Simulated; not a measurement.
Ideal-gas functions of CH$_{3}$FOSi, SMILES `F[SiH]1CO1` at 800 K and 1 bar, from a frequency run at PBE0-D4/def2-TZVP.

Molar mass 78.12 g/mol, point group C1 (symmetry number 1), electronic degeneracy 1, moments of inertia 32.57, 107.523, 111.27 u Å². Harmonic wavenumbers (cm⁻¹, unscaled): 249, 299, 582, 737, 754, 786, 850, 904, 1078, 1100, 1149, 1462, 2307, 3107, 3188.

Use S(trans) = R[1.5 ln M + 2.5 ln T − 1.1517]; rotational temperatures θ = 24.2544 K / I; S(rot) = R[ln(√π/σ · √(T³/θAθBθC)) + 1.5]; for each mode x = 1.438777 ν̃/T, S = R[x/(eˣ − 1) − ln(1 − e⁻ˣ)] and H = RT x/(eˣ − 1); 1 cm⁻¹ = 0.0119627 kJ/mol; R = 8.31446 J/(mol·K).

By hand: the entropy, in J/(mol·K).

Translation 183.7. Rotation: θ = 0.7447, 0.2256, 0.218 K, giving 114.3. Vibration, mode by mode: 15.06, 13.57, 8.30, 6.55, 6.39, 6.10, 5.55, 5.13, 4.00, 3.88, 3.62, 2.32, 0.69, 0.21, 0.18, in all 81.6. Electronic 0.0. Sum 379.6 J/(mol·K).

By hand: H − E and G − E in kJ/mol, counted from the electronic energy.

Zero-point energy ½ × 18552 × 0.0119627 = 111.0; thermal vibration 37.2; translation, rotation and pV give 4 RT = 26.6. H − E = 174.8 kJ/mol, and G − E = 174.8 − 800 × 379.6/1000 = -128.9 kJ/mol.

Vibration gives 21 % of the entropy. The sum counts one conformer and one mirror image; others add a mixing term.

Wall-clock times of runs on this molecule (7 atoms): PBE0-D4/def2-TZVP relaxation, 17 s; PBE0-D4/def2-TZVP vibrational analysis, 62 s. They ran on 2 threads of Arm Neoverse V2. The hosts were shared with other jobs. The program was a development build.
